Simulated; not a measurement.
Results of a calculation; reference values are marked as such.
Species: Kr13+. Configuration: [Ne] 3s2 3p5 3d6 (not the ground configuration).

Code: a radial shooting solver on a logarithmic mesh with Libxc functionals. Model: non-relativistic Kohn-Sham, PBE, spin-polarised, spherical densities, point nucleus; open shells are filled with parallel spins first.

Energy parts (Ry):
part                        energy
total                  -5347.61280
kinetic                 5345.53328
electron-nucleus      -12150.38615
Hartree                 1623.88591
exchange-correlation    -166.64583

Orbitals (lengths in bohr, moments of r in powers of bohr):
| orbital | occ. | eigenvalue (Ry) | <r^2> | <1/r> |
|---|---|---|---|---|
| 1s up | 1 | -1049.803 | 0.002413 | 35.50 |
| 1s down | 1 | -1049.730 | 0.002413 | 35.50 |
| 2s up | 1 | -160.6985 | 0.04133 | 7.903 |
| 2s down | 1 | -160.1929 | 0.04117 | 7.918 |
| 2p up | 3 | -148.1117 | 0.03185 | 7.881 |
| 2p down | 3 | -147.7030 | 0.03170 | 7.894 |
| 3s up | 1 | -43.50288 | 0.2953 | 2.812 |
| 3s down | 1 | -42.68783 | 0.2987 | 2.790 |
| 3p up | 3 | -39.02043 | 0.2919 | 2.731 |
| 3p down | 2 | -38.19092 | 0.2962 | 2.708 |
| 3d up | 5 | -31.19727 | 0.2629 | 2.570 |
| 3d down | 1 | -30.31424 | 0.2690 | 2.552 |

The highest occupied level is 3d down at -412.45 eV. The electron density at the nucleus is 3.229e+04 e/bohr^3. Virial ratio -V/T = 2.00039. The density falls to 0.001 e/bohr^3 at r = 1.49 bohr. Summed over all electrons, <r^2> = 3.924 bohr^2, which gives a Langevin (diamagnetic) susceptibility term of -3.11 x 10^-6 cm^3/mol.

Time and hardware: the calculation behind this took 0.15 s of wall time on one thread (processor not recorded).
